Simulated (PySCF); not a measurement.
Molecule: `[GeH2]([CH3])[GeH3]`, CH$_{8}$Ge$_{2}$.

Bonds (- single, = double, # triple, : aromatic): C1-Ge2 1.958 Å, Ge2-Ge3 2.423 Å. C1 carries H4, H5, H6; Ge2 carries H7, H8; Ge3 carries H9, H10, H11.

Geometry PBE0-D3(BJ)/def2-SVP throughout; GIAO in PySCF, gas phase, one conformer, non-relativistic; equivalent atoms averaged; basis pcSseg-2.

Q: How do the shifts δ (against TMS, GeMe4 at the same level) depend on the functional? (ppm; last column core-seconds on shared hosts with different chips, so compare them loosely)

A: 
```csv
functional,kind,C1,Ge2,Ge3,H7/H8,H9/H10/H11,H4/H5/H6,core-s
HF,Hartree–Fock,-8.3,-192.6,-280.3,3.61,3.32,0.34,24
LDA,LDA,-7.0,-240.4,-365.6,4.37,3.85,0.42,40
PBE,GGA,-5.8,-226.2,-342.2,4.11,3.64,0.43,46
BLYP,GGA,-4.8,-220.5,-339.4,4.07,3.62,0.47,46
BP86,GGA,-5.3,-224.5,-339.3,4.14,3.69,0.44,46
OPBE,GGA,-5.1,-216.9,-324.4,4.03,3.59,0.39,46
KT2,GGA,-6.1,-224.6,-336.8,4.06,3.59,0.42,46
KT3,GGA,-5.0,-211.6,-319.8,3.89,3.45,0.42,46
B97-D,GGA,-4.0,-215.9,-329.2,4.09,3.66,0.48,46
B3LYP,global hybrid,-5.9,-215.7,-326.2,3.96,3.55,0.43,56
PBE0,global hybrid,-6.8,-218.8,-324.9,3.97,3.56,0.39,34
mPW1PW91,global hybrid,-6.4,-216.4,-321.8,3.97,3.57,0.39,34
WP04,global hybrid,-3.0,-185.0,-279.7,3.51,3.18,0.43,32
B97-2,global hybrid,-5.7,-213.1,-317.9,3.94,3.55,0.41,32
BHandHLYP,global hybrid,-7.1,-207.0,-307.9,3.80,3.45,0.39,30
CAM-B3LYP,range-separated hybrid,-7.3,-219.0,-327.0,3.92,3.53,0.38,43
wB97X-D,range-separated hybrid,-7.1,-218.4,-321.8,3.90,3.51,0.35,45
LC-wPBE,range-separated hybrid,-8.3,-221.5,-320.7,3.85,3.49,0.32,50
```

Q: Which nucleus moves most, in ppm?

A: Ge3 (germanium bonded to Ge, 3 H): from -365.6 ppm with LDA to -279.7 ppm with WP04. The smallest spread is 0.17 ppm, at H4/H5/H6. Proton shifts span only some 12 ppm, so a few tenths of a ppm matter as much there as several ppm in carbon.

Relativistic effects, spin–orbit coupling among them, are left out; they matter for Ge and for the light atoms bonded to it.

Hardware for the timed runs behind this: one thread of Arm Neoverse V1 or Intel Xeon 6975P-C (where recorded). Some machines were shared with other jobs.
